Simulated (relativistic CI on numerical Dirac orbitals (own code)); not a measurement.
Lv¹⁰⁶⁺: sensitivity of the levels to the model

Base calculation: Dirac-Coulomb-Breit CI, separate exchange-only KLI orbitals for each configuration, a model potential for QED, unscaled Slater integrals.

Configuration list (outside the closed core 1s2): 2s2 2p6, 2s2 2p5 3s, 2s2 2p5 3p, 2s2 2p5 3d, 2s 2p6 3s, 2s2 2p5 4s, 2s2 2p5 4p, 2s2 2p4 3s2, 2s 2p6 3p, 2s2 2p5 4d, 2s2 2p5 4f, 2s2 2p4 3s 3p, 2s 2p6 3d, 2s2 2p5 5s, 2s2 2p4 3s 3d, 2s2 2p5 5p, 2s2 2p4 3p2, 2s2 2p5 5d, 2s2 2p5 5f, 2s2 2p5 5g, 2s2 2p4 3p 3d, 2s2 2p4 3d2, 2s 2p5 3s2, 2s 2p6 4s, 2s 2p5 3s 3p, 2s 2p6 4p, 2s 2p6 4d, 2s 2p6 4f, 2s 2p5 3s 3d, 2s 2p5 3p2, 2s 2p5 3p 3d, 2s 2p6 5s, 2s 2p6 5p, 2s 2p6 5d, 2s 2p6 5f, 2s 2p6 5g. Levels of other configurations are missing.

The lowest level and the first level of each name with at least 55 % of one term (blank where a level has no safe partner in the second run):

```
           Level  Base (eV)  Shift (eV)
    2s2 2p6 1S_0        0.0         0.0
2s2 2p5 3s 3P°_2    19214.9       +69.3
2s2 2p5 3s 1P°_1    19233.6       +67.7
 2s2 2p5 3p 3D_3    23321.8       +83.9
 2s2 2p5 3p 1P_1    23324.9       +80.7
 2s2 2p5 3p 3P_2    23349.7       +75.6
 2s2 2p5 3p 1S_0    23463.3       +67.3
2s2 2p5 3d 3P°_0    23608.3       +65.9
2s2 2p5 3d 3P°_1    23620.9       +80.5
2s2 2p5 3d 3F°_4    24281.7      +100.7
2s2 2p5 3d 3D°_3    24315.2       +92.5
2s2 2p5 3d 1P°_1    24358.8       +97.1
2s2 2p5 4s 3P°_2    29943.7       +88.5
2s2 2p5 4s 1P°_1    29949.7       +87.7
 2s2 2p5 4p 3D_3    31610.6       +93.0
 2s2 2p5 4p 1P_1    31611.7       +91.7
 2s2 2p5 4p 3P_2    31621.3       +89.8
 2s2 2p5 4p 1S_0    31655.5       +86.1
2s2 2p5 4d 3P°_0    31719.0       +86.9
2s2 2p5 4d 3P°_1    31723.3       +92.1
2s2 2p5 4d 3F°_4    32009.9      +100.4
2s2 2p5 4d 3D°_3    32022.6       +97.0
```

At this charge energies of transitions that change n are usually good to better than 1 %, and those within a shell (Δn = 0) to a few per cent.

Task: One thing was changed in a second run, which moved the levels as shown. Which?
A. configuration mixing switched off
B. QED terms removed
C. Breit term removed
D. valence Slater integrals scaled by 0.9

Result: C. Breit term removed. The Breit term mainly narrows fine-structure intervals, so removing it widens them.

LS names give the leading component of a level, which can be under half, so a name can repeat, a term be missing and a line seem to break the LS rules.

Run times: of two timed runs behind this, the shorter took 0.97 s of wall time and the longer 3.6 s, on one thread (processor not recorded).
